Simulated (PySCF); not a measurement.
Intended: H$_{4}$Si, charge +1, doublet, at a square-planar geometry from GFN2-xTB, not shown to be a minimum at the level run (a state made from the parent by changing its charge; the spin is typed, not shown lowest), M062X/cc-pVTZ run with PySCF.

PySCF was given this input:
```python
from pyscf import gto, scf, dft

mol = gto.M(
    atom='''
Si    0.00000000   -0.00000000   -0.00000000
H     0.02874448    1.07228532    1.06628774
H    -0.02752798   -1.06593260    1.07267027
H     0.02752798    1.06593260   -1.07267027
H    -0.02874448   -1.07228532   -1.06628774
''',
    basis='cc-pvtz',
    charge=1,
    verbose=4,
)

mf = dft.UKS(mol)
mf.xc = 'm062x'
mf.kernel()
mf.analyze()
```

It wrote (shortened):

```
Traceback (most recent call last):
  File "input.py", line 3, in <module>
    mol = gto.M(
          ^^^^^^
  File "site-packages/pyscf/gto/mole.py", line 119, in M
  File "site-packages/pyscf/gto/mole.py", line 2604, in build
  File "site-packages/pyscf/gto/mole.py", line 2392, in nelec
RuntimeError: Electron number 17 and spin 0 are not consistent
Note mol.spin = 2S = Nalpha - Nbeta, not 2S+1
```

Question: Find the mistake and give the fix.

Answer: spin was left out for an open shell. The program stops before any SCF cycle: `RuntimeError: Electron number 17 and spin 0 are not consistent`. Mend: spin=1.
```diff
     charge=1,
+    spin=1,
 )
```
The mended run converges to -291.38838 Eh.
